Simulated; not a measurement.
`C[SiH](O)[SeH]`, charge 0, multiplicity 1.

(1) Give a relaxed structure at PBE0-D4/def2-TZVP. (An estimate is asked.)

## Answers

(1) Computed: 
```xyz
10

C    -0.931    1.012    0.216
Si    0.558   -0.088    0.280
O     1.398    0.201   -1.106
Se    0.032   -2.300    0.506
H    -1.520    0.915    1.130
H    -0.622    2.054    0.105
H    -1.565    0.751   -0.635
H     1.388    0.157    1.489
H     2.108   -0.409   -1.313
H    -0.846   -2.294   -0.672
```
This is one stationary point; other conformers may exist.

Wall-clock time of a run on this molecule: PBE0-D4/def2-TZVP vibrational analysis, 77 s. It ran on 4 threads of Intel Xeon 6975P-C. Shared host; development build.
